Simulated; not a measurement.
Values are calculated unless marked as measured or tabulated.
All-electron atom: the lawrencium ion Lr46+ in [Kr] 4d10 4f11 (the NIST ground configuration). Code: a radial shooting solver on a logarithmic mesh with Libxc functionals. Model: Dirac Kohn-Sham, PBE, spin-unpolarised, spherical densities, finite nucleus; open shells fill j = l - 1/2 first; Fermi nuclear charge, rms radius 5.95 fm (estimated from 0.836 A^(1/3) + 0.57 fm).

Unscreened Slater integrals over Kohn-Sham orbitals (hartree). Large and small components are both included. Empty in this configuration: 5s1/2.

\begin{tabular}{lr}
integral & value \\ \hline
F0(4f7/2,4f7/2) & 3.3286 \\
F2(4f7/2,4f7/2) & 1.7732 \\
F4(4f7/2,4f7/2) & 1.1597 \\
F6(4f7/2,4f7/2) & 0.84934 \\
F0(4f7/2,4f5/2) & 3.3550 \\
F2(4f7/2,4f5/2) & 1.7828 \\
F4(4f7/2,4f5/2) & 1.1649 \\
G2(4f7/2,4f5/2) & 1.7575 \\
G4(4f7/2,4f5/2) & 1.1492 \\
G6(4f7/2,4f5/2) & 0.84152 \\
F0(4f7/2,4d5/2) & 3.1667 \\
F2(4f7/2,4d5/2) & 1.5736 \\
F4(4f7/2,4d5/2) & 1.0201 \\
G1(4f7/2,4d5/2) & 1.6048 \\
G3(4f7/2,4d5/2) & 1.1082 \\
G5(4f7/2,4d5/2) & 0.81440 \\
F0(4f7/2,4d3/2) & 3.2255 \\
F2(4f7/2,4d3/2) & 1.6137 \\
G3(4f7/2,4d3/2) & 1.1507 \\
G5(4f7/2,4d3/2) & 0.84203 \\
F0(4f7/2,5s1/2) & 2.2427 \\
G3(4f7/2,5s1/2) & 0.25437 \\
F0(4f5/2,4f5/2) & 3.3823 \\
F2(4f5/2,4f5/2) & 1.7936 \\
F4(4f5/2,4f5/2) & 1.1711 \\
F0(4f5/2,4d5/2) & 3.1888 \\
F2(4f5/2,4d5/2) & 1.5727 \\
F4(4f5/2,4d5/2) & 1.0156 \\
G1(4f5/2,4d5/2) & 1.5804 \\
G3(4f5/2,4d5/2) & 1.0921 \\
G5(4f5/2,4d5/2) & 0.80267 \\
F0(4f5/2,4d3/2) & 3.2492 \\
F2(4f5/2,4d3/2) & 1.6145 \\
G1(4f5/2,4d3/2) & 1.6847 \\
G3(4f5/2,4d3/2) & 1.1527 \\
F0(4f5/2,5s1/2) & 2.2506 \\
G3(4f5/2,5s1/2) & 0.24878 \\
F0(4d5/2,4d5/2) & 3.0789 \\
F2(4d5/2,4d5/2) & 1.5657 \\
F4(4d5/2,4d5/2) & 1.0630 \\
F0(4d5/2,4d3/2) & 3.1301 \\
F2(4d5/2,4d3/2) & 1.5847 \\
G2(4d5/2,4d3/2) & 1.5674 \\
G4(4d5/2,4d3/2) & 1.0649 \\
F0(4d5/2,5s1/2) & 2.2118 \\
G2(4d5/2,5s1/2) & 0.28691 \\
F0(4d3/2,4d3/2) & 3.1852 \\
F2(4d3/2,4d3/2) & 1.6104 \\
F0(4d3/2,5s1/2) & 2.2291 \\
G2(4d3/2,5s1/2) & 0.26804 \\
F0(5s1/2,5s1/2) & 1.8799 \\
\end{tabular}

The run behind this took 3.4 s of wall time on one thread (processor not recorded).
